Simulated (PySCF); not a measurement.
# $^{19}$F chemical shifts

Level of theory: geometry: GFN2-xTB, PBE0/pcSseg-1 with gauge-including orbitals, in PySCF (equivalent nuclei averaged, relativity neglected, no solvent, a single conformation).

Shieldings were converted by a linear fit to measured shifts: $^{19}$F (scatter 6.0 ppm rms, 7.0 ppm with the 5 outliers that the fit left out vs CFCl3, solution or neat liquid, with a term for F on sp3 carbon). Occasional misses reach two or three times the rms, and more in compound classes unlike the fitted ones.

Task: Give the $^{19}$F shifts of `C#C/C(F)=C/C(F)F`, `O=C1C[C@H](C(F)F)O1`, `FC(F)(F)C1C=CPC=C1`, `FC(F)(F)P1C=CCC=C1`.

Result: 
| compound | environment | δ (ppm) |
| --- | --- | --- |
| [CH:1]#[C:2]/[C:3]([F:4])=[CH:5]/[CH:6]([F:7])[F:8] | F4: vinylic fluorine | -105.7 |
| [CH:1]#[C:2]/[C:3]([F:4])=[CH:5]/[CH:6]([F:7])[F:8] | F7/8: fluorine of a CF2 group (×2) | -111.4 |
| [O:1]=[C:2]1[CH2:3][C@H:4]([CH:5]([F:6])[F:7])[O:8]1 | F6: fluorine of a CF2 group | -127.7 |
| [O:1]=[C:2]1[CH2:3][C@H:4]([CH:5]([F:6])[F:7])[O:8]1 | F7: fluorine of a CF2 group | -132.3 |
| FC(F)(F)C1C=CPC=C1 | fluorine of a CF3 group (×3) | -72.6 |
| FC(F)(F)P1C=CCC=C1 | fluorine of a CF3 group (×3) | -58.5 |

Task: Match the shifts -55.8, -77.3, -115.6, -200.9, -275.2 ppm to `C#Cc1nnc(C)cc1F`, `C=Cc1pc(F)oc1C1CC1`, `C=CP(C#CC)C(F)(F)F`, `CC[Si]1(CF)CSC1`, `C=C(C)[SiH2][C@@H](F)SC`.

Result: -55.8: C=CP(C#CC)C(F)(F)F (fluorine of a CF3 group); -77.3: C=Cc1pc(F)oc1C1CC1 (aryl fluorine); -115.6: C#Cc1nnc(C)cc1F (aryl fluorine); -200.9: C=C(C)[SiH2][C@@H](F)SC (fluorine on an sp3 carbon); -275.2: CC[Si]1(CF)CSC1 (fluorine on an sp3 carbon).

Timing: 9 timed runs behind this (PBE0/pcSseg-1 NMR shielding; inputs of 11 to 19 atoms) took 21 s to 2.3 min of wall time each (median 65 s), on one thread of various AMD EPYC and Arm Neoverse processors (where recorded). Some hosts were shared with other jobs.
